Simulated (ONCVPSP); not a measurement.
PBE ONCV dataset for aluminium (Al), scalar-relativistic all-electron reference.

The input file (ONCVPSP 4.0.1):

```
# ATOM AND REFERENCE CONFIGURATION
# atsym  z   nc   nv     iexc    psfile
  Al 13.00    3    2        4      upf
#
#   n    l    f
    1    0    2.00
    2    0    2.00
    2    1    6.00
    3    0    2.00
    3    1    1.00
#
# PSEUDOPOTENTIAL AND OPTIMIZATION
# lmax
    1
#
#   l,   rc,      ep,       ncon, nbas, qcut
    0    1.45    0.00    5    9    4.70
    1    2.05    0.00    4    7    4.20
#
# LOCAL POTENTIAL
# lloc, lpopt,  rc(5),   dvloc0
    4    5    1.30   -1.00
#
# VANDERBILT-KLEINMAN-BYLANDER PROJECTORs
# l, nproj, debl
    0    3    0.50
    1    2    2.10
#
# MODEL CORE CHARGE
# icmod, fcfact, rcfact
    3    2.00    1.65
#
# LOG DERIVATIVE ANALYSIS
# epsh1, epsh2, depsh
   -2.00    5.00    0.02
#
# OUTPUT GRID
# rlmax, drl
    6.00    0.01
#
# TEST CONFIGURATIONS
# ncnf
    4
# nvcnf
#   n    l    f
    2
    3    0    2.00
    3    1    0.00
#
    2
    3    0    1.00
    3    1    0.00
#
    2
    3    0    2.00
    3    1    0.50
#
    2
    3    0    1.00
    3    1    2.00
#
```

Command:

```bash
oncvpsp.x < Al.dat > Al.out
```

The program printed (shortened: citation, most of the input echo, consistency checks and plot data are left out):

```
ONCVPSP  (Optimized Norm-Conservinng Vanderbilt PSeudopotential)
scalar-relativistic version 4.0.1

#   n    l    f        energy (Ha)
    1    0    2.00    -5.5533531E+01
    2    0    2.00    -3.9749958E+00
    2    1    6.00    -2.5593353E+00
    3    0    2.00    -2.8491419E-01
    3    1    1.00    -9.9667823E-02

Reference configufation results
  iterations    25
  all-electron total energy (Ha)   -2.42684666D+02

Begin loop to  construct optimized pseudo wave functions
and semi-local pseudopoentials for all angular momenta

   Wellstate for l =  0  n =  4
     eigenvalue =   0.2151
     asymptotic potential =   0.7151
     half-point radius =  7.0366

   Wellstate for l =  0  n =  5
     eigenvalue =   0.7151
     asymptotic potential =   1.2151
     half-point radius =  6.9159

Calculating optimized projector #   1

 for l=   0

    Fraction of norm inside rc  0.107644
    Optimizing pswf for qcut=   4.69 a_B^-1,  ecut=  11.02 Ha

optimize: ERROR ps0norm > uunorm, code will stop
```

The run stopped because the continuity conditions at rc already need more norm inside rc than the all-electron wave has, so norm conservation cannot be met.

The run took about 0.48 s on one core of a shared server CPU.
